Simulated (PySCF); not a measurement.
**¹⁹F chemical shifts**

Theoretical values (PySCF 2.14.0 with density-fitted response routines): shielding tensors at PBE0/pcSseg-1 (GIAO), geometry from PBE0-D3(BJ)/def2-SVP. Fast rotation and ring inversion assumed for equivalent nuclei, no relativistic terms, isolated molecule, single conformer.

Shieldings were converted by a linear fit to measured shifts: ¹⁹F: δ = 160.80 − 0.941σ +14.7 on sp3 carbon (rms 6.9 ppm, 213 shifts, 7.8 ppm with the 5 outliers that the fit left out vs CFCl3, solution or neat liquid). Occasional misses reach two or three times the rms, and more in compound classes unlike the fitted ones.

Q: Give the ¹⁹F shifts of `CCCN/N=C/C(F)(F)F`.

A: 
```json
{"compound": "CCCN/N=C/C(F)(F)F", "environment": "fluorine of a CF3 group (×3)", "δ (ppm)": "-67.5"}
```

Q: Order these by ¹⁹F shift, lowest first.
A. Fc1cccc(Cl)n1
B. FC(F)OB1CCCC1
C. Fc1cccnc1Cl

A: C (-116.4 ppm, aryl fluorine), B (-77.3 ppm, fluorine of a CF2 group), A (-63.5 ppm, aryl fluorine).

Time and hardware: 4 timed runs behind this (PBE0/pcSseg-1 NMR shielding; inputs of 11 to 19 atoms) took 17 to 58 s of wall time each, on one thread of various AMD EPYC and Arm Neoverse processors (where recorded). Some hosts were shared with other jobs, which can slow a run.
